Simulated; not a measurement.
Gas-phase electronic energies from the program, PBE0-D4/def2-TZVP geometries. CCSD(T)/CBS is the MP2 limit (def2-TZVPP, def2-QZVPP) plus CCSD(T) − MP2 in def2-TZVPP, frozen cores. Functionals use def2-TZVPP. B3LYP here is the variant with VWN-RPA as its local correlation; programs differ in this. One conformer a species, not always the lowest.

`C#C[SiH2][CH](F)[AlH2]` + `CS[SiH3]` → `C#C[SiH2]S[SiH3]` + `C[CH](F)[AlH2]`  (redistribution)

`C#C[SiH2][CH](F)[AlH2]`:

```xyz
12

C    -0.178    1.336   -1.708
C     0.617    0.965   -0.870
Si    1.445    0.089    0.548
C     0.069   -1.134    0.898
F     0.325   -2.352    0.238
Al   -1.450   -0.131    0.012
H    -0.823    1.699   -2.478
H     1.624    1.098    1.621
H     2.744   -0.454    0.084
H    -0.070   -1.338    1.964
H    -2.080    1.043    0.879
H    -2.224   -0.820   -1.188
```

`CS[SiH3]`:

```xyz
9

C     0.916    0.751    0.958
S     1.024    0.267   -0.789
Si   -0.845   -0.724   -0.981
H     0.071    1.418    1.129
H     1.837    1.283    1.194
H     0.838   -0.123    1.604
H    -0.928   -1.195   -2.385
H    -1.974    0.200   -0.683
H    -0.939   -1.878   -0.047
```

`C#C[SiH2]S[SiH3]`:

```xyz
11

C    -2.027   -0.665   -1.332
C    -1.578   -0.033   -0.408
Si   -0.843    0.904    0.971
S     0.827   -0.138    1.788
Si    1.883   -0.476   -0.045
H    -2.428   -1.224   -2.147
H    -0.436    2.233    0.456
H    -1.827    1.048    2.067
H     1.373   -1.677   -0.749
H     3.303   -0.681    0.330
H     1.753    0.710   -0.930
```

`C[CH](F)[AlH2]`:

Cartesian coordinates in Å:
```
C -1.213 0.081 0.479
C -0.081 0.450 -0.457
F -0.497 0.205 -1.782
Al 1.632 -0.504 -0.114
H -2.125 0.630 0.225
H -1.445 -0.986 0.440
H -0.945 0.333 1.510
H 0.079 1.536 -0.391
H 2.200 -1.555 -1.155
H 2.396 -0.189 1.245
```

```
             level  ΔE (kcal/mol)  difference from CCSD(T)/CBS
            PBE-D4          -14.0                          2.8
         r2SCAN-D4          -15.0                          1.8
           PBE0-D4          -15.0                          1.8
           ωB97M-V          -15.2                          1.6
               PBE          -14.4                          2.4
              PBE0          -15.4                          1.4
             B3LYP          -17.6                         -0.8
    MP2/def2-TZVPP          -17.9                         -1.1
SCS-MP2/def2-TZVPP          -18.1                         -1.3
CCSD(T)/def2-TZVPP          -16.7                          0.1
     HF/def2-QZVPP          -21.2                         -4.4
    MP2/def2-QZVPP          -17.9                         -1.1
SCS-MP2/def2-QZVPP          -18.2                         -1.4
      HF/CBS(def2)          -21.2                         -4.4
     MP2/CBS(def2)          -18.0                         -1.2
    CCSD/CBS(def2)          -17.7                         -0.9
       CCSD(T)/CBS          -16.8                            0
```

Largest T1 diagnostic among the species: 0.013.

In def2-TZVPP, CCSD(T) changes the Hartree–Fock value by +4.6 kcal/mol (the triples alone add +0.9 kcal/mol) and MP2 changes it by +3.4 kcal/mol. The D4 term adds +0.8 kcal/mol with B3LYP and +0.3 kcal/mol with PBE0; it sums over pairs of atoms, weighted by their polarisabilities, and B3LYP, whose exchange is more repulsive, gets the larger term.

CCSD(T)/CBS has its own doubt, a few kJ/mol and more with outer-core shells, so smaller differences from it don't rank the levels.

Wall times of runs on species here (9 to 12 atoms): PBE-D4/def2-TZVPP single point (4 runs), 1.1 to 3.6 s each; r2SCAN-D4/def2-TZVPP single point (4 runs), 2.2 to 7 s each; B97M-V/def2-TZVPP single point (2 runs), 4.4 to 13 s each; MP2/def2-QZVPP single point (4 runs), 6.5 to 35 s each; PBE0-D4/def2-TZVP relaxation (4 runs), 6.5 to 58 s each; CCSD(T)/def2-TZVPP single point (4 runs), 16 s to 5 min each. They ran on 2 to 4 threads of Arm Neoverse V1 or Arm Neoverse V2. The hosts were shared, and the program was a development build.
